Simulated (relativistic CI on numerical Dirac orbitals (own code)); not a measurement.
**Inner-shell lines of No91+**

Method of calculation: Dirac-Coulomb-Breit CI, orbitals from a KLI potential per configuration, model QED (radiative potential, 1s self-energy scaled to tabulated hydrogen-like ionisation energies), valence Slater integrals scaled by 0.85 (own radial code, finite nucleus).

CI space (outside the closed core 1s2 2s2): 2p⁶3s, 2p⁵3s², 2p⁵3s3d, 2p⁵3s4s, 2p⁵3s3p, 2p⁶3p, 2p⁵3p4s. Levels of other configurations are missing.

The table holds the strongest lines. The upper levels have an inner-shell vacancy. Auger decay, open to those above the ionisation limit, is not computed, and radiative decays to configurations outside the model are missing too. Absolute energies can be off by a few tenths of a per cent, and at this charge the scaling can make term splittings too narrow, so close lines can change order. LS names give the leading component, which can be well under half, for lower levels too. Brackets number the levels in order of energy.

```csv
λ (Å),Upper,Lower,A (s⁻¹),gA (s⁻¹)
0.801463,2p⁵3s3p ⁴P3/2 [5],2p⁶3p ²P°1/2 [2],1.63e+14,6.52e+14
0.80074,2p⁵3s3p ²P3/2 [10],2p⁶3p ²P°3/2 [3],4.29e+14,1.72e+15
0.800245,2p⁵3s3p ⁴P5/2 [11],2p⁶3p ²P°3/2 [3],3.53e+14,2.12e+15
0.800036,2p⁵3s3p ²D3/2 [7],2p⁶3p ²P°1/2 [2],6.25e+14,2.50e+15
0.799785,2p⁵3s3p ²P1/2 [8],2p⁶3p ²P°1/2 [2],7.93e+14,1.59e+15
0.79949,2p⁵3s3p ²P1/2 [12],2p⁶3p ²P°3/2 [3],6.56e+14,1.31e+15
0.798699,2p⁵3s² ²P°3/2 [4],2p⁶3s ²S1/2 [1],6.25e+14,2.50e+15
0.798333,2p⁵3s3p ²D5/2 [13],2p⁶3p ²P°3/2 [3],4.37e+14,2.62e+15
0.797723,2p⁵3s3p ²P3/2 [14],2p⁶3p ²P°3/2 [3],3.66e+14,1.46e+15
0.794854,2p⁵3s3p ²S1/2 [15],2p⁶3p ²P°3/2 [3],1.83e+14,3.67e+14
0.693747,2p⁵3s3d ⁴P°1/2 [16],2p⁶3s ²S1/2 [1],1.98e+14,3.95e+14
0.693339,2p⁵3s3d ⁴P°3/2 [19],2p⁶3s ²S1/2 [1],5.85e+14,2.34e+15
0.692765,2p⁵3s3d ²P°1/2 [20],2p⁶3s ²S1/2 [1],7.54e+14,1.51e+15
0.692482,2p⁵3s3d ²D°3/2 [22],2p⁶3s ²S1/2 [1],1.68e+14,6.71e+14
0.677245,2p⁵3s3d ²P°3/2 [29],2p⁶3s ²S1/2 [1],1.08e+16,4.30e+16
0.676926,2p⁵3s3d ²P°1/2 [30],2p⁶3s ²S1/2 [1],1.06e+16,2.12e+16
0.561759,2p⁵3s3p ⁴D3/2 [33],2p⁶3p ²P°1/2 [2],2.01e+14,8.03e+14
0.561666,2p⁵3s3p ²D5/2 [43],2p⁶3p ²P°3/2 [3],2.01e+14,1.20e+15
0.561633,2p⁵3s3p ⁴P3/2 [44],2p⁶3p ²P°3/2 [3],7.34e+13,2.94e+14
0.560678,2p⁵3s² ²P°1/2 [31],2p⁶3s ²S1/2 [1],3.18e+14,6.36e+14
0.560397,2p⁵3s3p ²D3/2 [45],2p⁶3p ²P°3/2 [3],1.29e+14,5.16e+14
0.560346,2p⁵3s3p ²P1/2 [46],2p⁶3p ²P°3/2 [3],1.96e+14,3.92e+14
0.559759,2p⁵3s3p ⁴P1/2 [34],2p⁶3p ²P°1/2 [2],1.62e+14,3.25e+14
0.541893,2p⁵3p4s ²D3/2 [41],2p⁶3p ²P°1/2 [2],2.42e+14,9.70e+14
0.541845,2p⁵3p4s ²P1/2 [42],2p⁶3p ²P°1/2 [2],2.87e+14,5.75e+14
0.541651,2p⁵3s4s ²P°3/2 [36],2p⁶3s ²S1/2 [1],2.18e+14,8.74e+14
0.541535,2p⁵3p4s ²P3/2 [56],2p⁶3p ²P°3/2 [3],7.92e+13,3.17e+14
0.541486,2p⁵3s4s ²P°1/2 [37],2p⁶3s ²S1/2 [1],2.71e+14,5.43e+14
0.541449,2p⁵3p4s ²P1/2 [57],2p⁶3p ²P°3/2 [3],1.82e+14,3.63e+14
0.541441,2p⁵3p4s ²D5/2 [58],2p⁶3p ²P°3/2 [3],2.56e+14,1.54e+15
0.54101,2p⁵3p4s ²P3/2 [60],2p⁶3p ²P°3/2 [3],2.07e+14,8.27e+14
0.506121,2p⁵3s3d ⁴D°1/2 [49],2p⁶3s ²S1/2 [1],7.38e+15,1.48e+16
0.505935,2p⁵3s3d ²P°3/2 [50],2p⁶3s ²S1/2 [1],7.35e+15,2.94e+16
0.420796,2p⁵3p4s ⁴D3/2 [66],2p⁶3p ²P°1/2 [2],7.99e+13,3.20e+14
0.420295,2p⁵3p4s ²D5/2 [68],2p⁶3p ²P°3/2 [3],7.94e+13,4.76e+14
```

Timing: the calculation behind this took 0.22 s on one thread (processor not recorded).
